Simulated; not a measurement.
Question: These are the eigenvalues of the occupied orbitals of an atom or ion with whole-number occupations (eV). Method: Dirac Kohn-Sham, PBE, spin-unpolarised, spherical densities, point nucleus; computed with a radial shooting solver on a logarithmic mesh with Libxc functionals.

1s1/2: -165860.1
2s1/2: -42608.15

Which element is it, and in what charge state? The configuration may be excited. Open shells, if any, are shared by 2j + 1.

Answer: Z = 102, nobelium, charge +99: No99+ in [He] 2s1. The 1s level, -6095.2 hartree, gives Z - s = 110.4 by -(Z - s)^2/2, which with screening and relativity narrows Z to a few neighbours, and the depths must fix Z and the occupations together.

Timing: the calculation behind this took 0.03 s of wall time on one thread (processor not recorded).
